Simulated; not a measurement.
PBE against r2SCAN for LaOF, multiplicity 1. Each level is taken at its own relaxed geometries (where no basis is named, def2-TZVP with def2 ECPs; DFT functionals carry a dispersion term only where D3 is named).

The structure compared is the lowest at r2SCAN among those that both levels reach and that pass the checks made (modes over 15 cm⁻¹, clear bonding, no singlet with degenerate open orbitals and, where defined, T1 under 0.022 for singlets or 0.03 for open shells and <S²> within 0.1 of the pure value). Its geometry at r2SCAN:

```xyz
3

La     0.0969     0.0000    -0.7976
O      1.6242     0.0000     0.3998
F     -1.7211     0.0000     0.3978
```
Charge 0, spin multiplicity 1.

| quantity | PBE | r2SCAN | PBE − r2SCAN |
|---|---|---|---|
| mean F–La bond (Å) | 2.181 | 2.176 | +0.005 |
| mean O–La bond (Å) | 1.952 | 1.941 | +0.011 |
| highest mode (cm⁻¹) | 755 | 775 | -20 |
| harmonic zero-point energy (kcal/mol) | 2.00 | 2.05 | -0.05 |

The ab initio and DFT runs are restricted. Only some starts were tried; other isomers or loose complexes may lie lower. Modes are matched by rank, not by symmetry. CCSD(T) was run as well, but none of its ends passes the checks.

r2SCAN is itself an approximate functional, so these are differences between two approximations. Differences are taken before rounding.
Like structures have the same bonds, angles within 12° and torsions within 30°; open shells and d-metal species must also agree within 0.045 Å and 12 % in the top mode, and such a diatomic may not be both longer by over 0.015 Å and stiffer by over 3 % at one level, to screen out the grossest mismatches of electronic state.
Spin–orbit coupling is left out, which matters for heavy atoms.
Bonds are judged by distance (1.2 times the sum of covalent radii, 1.32 for bridging hydrogen, 1.5 where pieces are held stiffly; atoms across a flat four-ring of two O, N, S or halogen bridges, and doubly bridged s-block atoms, are not joined).
